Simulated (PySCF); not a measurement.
Al₂F₂H₄O₄, neutral, multiplicity 1. Atoms are numbered in the order given.

```xyz
12

Al    -0.0035    -1.4045     0.0000
Al     0.0035     1.4045     0.0000
F      0.0000     0.0000     1.1733
O      1.5349    -2.1109     0.0000
H      1.7076    -3.0551     0.0000
O     -1.4392    -2.2957     0.0000
H     -2.3448    -1.9784     0.0000
F      0.0000     0.0000    -1.1733
O      1.4392     2.2957     0.0000
H      2.3448     1.9784     0.0000
O     -1.5349     2.1109     0.0000
H     -1.7076     3.0551     0.0000
```
Charge 0, spin multiplicity 1.

The structure is a stationary point at B3LYP-D3(BJ)/def2-SVP. The isomer is the one that the SMILES or the coordinates give; other isomers of the formula were not compared. The values are those of a single conformer.

The numbers are results of PBE0/pcSseg-1 (PySCF), not measurements.

GIAO shieldings, no solvent; atoms listed in one row are averaged. δ = σ(ref) − σ: ¹⁹F against CFCl3 (σ = 167.2 ppm); ¹⁷O against H2O (σ = 334.2 ppm); ¹H against TMS (σ = 31.56 ppm), references at their B3LYP-D3(BJ)/def2-TZVP geometries, non-relativistic.

```
nucleus    atoms  count  δ (ppm)
-------  -------  -----  -------
¹⁹F       F3, F8      2   -195.4
¹⁷O       O6, O9      2     -1.6
¹⁷O      O4, O11      2     -3.5
¹H       H7, H10      2     1.64
¹H       H12, H5      2     1.51
```
